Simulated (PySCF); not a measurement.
Molecule: `C(#N)[B@@H-]([NH3+])N([SiH3])[SiH3]`, CH10BN3Si2.

Bonds (- single, = double, # triple, : aromatic): N1#C2, C2-B3, B3-N4, B3-N5, N5-Si6, N5-Si7. B3 carries H8; N4 carries H9, H10, H11; Si6 carries H12, H13, H14; Si7 carries H15, H16, H17. Formal charges: B3 -1, N4 +1. Stereochemistry as in N#C[B@@H-]([NH3+])N([SiH3])[SiH3].

Frames of a GFN2-xTB Langevin trajectory at 300 K; GIAO PBE0/pcSseg-1 shieldings in PySCF 2.14.0 with density-fitted response routines, gas phase, non-relativistic; equivalent atoms averaged within each frame.

δ = σ(ref) − σ, references computed at the same level: ¹⁵N (σref 267.73) against NH3; ¹³C (σref 186.93), ²⁹Si (σref 349.16), ¹H (σref 31.72) against TMS; ¹¹B (σref 100.07) against BF3·OEt2. The references are static minima.

**Question.** How do the shifts (ppm) fluctuate along the trajectory?

**Answer.** 
| time (fs) | N1 | N4 | N5 | C2 | B3 | Si6/Si7 | H12/H13/H14/H15/H16/H17 | H8 | H9/H10/H11 |
| --- | --- | --- | --- | --- | --- | --- | --- | --- | --- |
| optimised geometry | 340.3 | 57.0 | 7.5 | 133.9 | -17.3 | -49.1 | 4.82 | 3.06 | 2.89 |
| 250 | 348.1 | 50.2 | 9.5 | 135.0 | -4.0 | -46.2 | 5.13 | 3.76 | 1.86 |
| 425 | 360.0 | 64.1 | 10.1 | 139.0 | -15.9 | -51.2 | 5.02 | 2.68 | 3.26 |
| 625 | 341.6 | 50.1 | 16.4 | 134.8 | -18.6 | -48.7 | 5.31 | 3.97 | 3.10 |
| 800 | 354.1 | 54.4 | 1.6 | 132.7 | -17.3 | -52.1 | 5.22 | 2.72 | 4.04 |
| 1000 | 345.9 | 57.7 | 14.8 | 136.6 | -11.2 | -49.3 | 5.03 | 3.40 | 2.92 |
| mean of frames | 350.0 | 55.3 | 10.5 | 135.6 | -13.4 | -49.5 | 5.14 | 3.31 | 3.04 |
| standard deviation | 7.2 | 5.8 | 5.8 | 2.4 | 6.0 | 2.3 | 0.13 | 0.59 | 0.78 |

5 frames give an uncertainty of the mean of about the standard deviation over 2.2 at best, since frames this close in time may not be independent; classical motion lacks zero-point vibration, and the reference would need the same averaging.

Cost: 6 timed runs behind this (PBE0/pcSseg-1 NMR shielding; inputs of 17 atoms) needed 26 to 44 s of wall time each (median 27 s), on one thread of Arm Neoverse N1 or Intel Xeon Platinum 8488C. The hosts were shared with other jobs.
